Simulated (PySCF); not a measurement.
Og¹¹⁴⁺ (oganesson, charge +114): Hartree-Fock from Schrödinger to Dirac-Coulomb-Breit

Occupied: 1s1/2, 2s1/2. Hartree-Fock calculated with PySCF 2.14 in an even-tempered Gaussian basis (15 s from 49 bohr⁻², ratio 2.7; 14 p from 58 bohr⁻², ratio 2.7), Gaussian nucleus throughout. NR is non-relativistic, sf-X2C the spin-free one-electron X2C Hamiltonian, X2C adds the bare one-electron spin-orbit term, X2C-SNSO screens it by Boettger's factors, DC is four-component Dirac-Coulomb, and the Gaunt and Breit terms are added at first order (total energies over the DC spinors, levels after relaxing the spinors in that mean field). QED terms are absent. Levels marked empty are virtual spinors of this ion.

```json
{"Hamiltonian": "NR", "E (hartree)": "-17216.3090", "E − E(DC) (hartree)": "5574.2074", "CPU seconds": "0.28"}
{"Hamiltonian": "sf-X2C", "E (hartree)": "-22761.3848", "E − E(DC) (hartree)": "29.1316", "CPU seconds": "0.17"}
{"Hamiltonian": "X2C", "E (hartree)": "-22761.3848", "E − E(DC) (hartree)": "29.1316", "CPU seconds": "0.17"}
{"Hamiltonian": "X2C-SNSO", "E (hartree)": "-22761.3848", "E − E(DC) (hartree)": "29.1316", "CPU seconds": "0.17"}
{"Hamiltonian": "DC", "E (hartree)": "-22790.5163", "E − E(DC) (hartree)": "0.0000", "CPU seconds": "3.2"}
{"Hamiltonian": "DC+Gaunt", "E (hartree)": "-22751.5288", "E − E(DC) (hartree)": "38.9876", "CPU seconds": "5.7"}
{"Hamiltonian": "DC+Breit", "E (hartree)": "-22752.5576", "E − E(DC) (hartree)": "37.9587", "CPU seconds": "40"}
```

```
   level (eV)         NR     sf-X2C        X2C   X2C-SNSO         DC   DC+Gaunt   DC+Breit
        1s1/2  -186135.2  -241932.0  -241932.0  -241932.0  -242597.1  -241680.0  -241693.5
        2s1/2   -45604.8   -63438.5   -63438.5   -63438.5   -63556.0   -63422.4   -63436.2
2p1/2 (empty)   -44931.5   -50060.7   -62833.2   -62453.4   -62663.1   -62431.6   -62451.2
2p3/2 (empty)   -44931.5   -50060.7   -46843.9   -46890.6   -46909.0   -46822.0   -46844.0
3s1/2 (empty)   -19862.7   -25767.3   -25767.3   -25767.3   -25798.8   -25763.8   -25769.3
```

```json
{"interval (eV)": "2p3/2 − 2p1/2", "X2C": "15990", "X2C-SNSO": "15560", "DC": "15750", "DC+Gaunt": "15610", "DC+Breit": "15610"}
```

Weight of the small component: 1s1/2 0.237, 2s1/2 0.0620, 2p1/2 0.0625, 2p3/2 0.0465, 3s1/2 0.0251.

The whole ladder took 50 s of wall time on 1 thread of Neoverse-V1 (shared host), launched as `OMP_NUM_THREADS=1 python relrun3.py TASK.json OUT` (a driver that calls PySCF for each Hamiltonian).
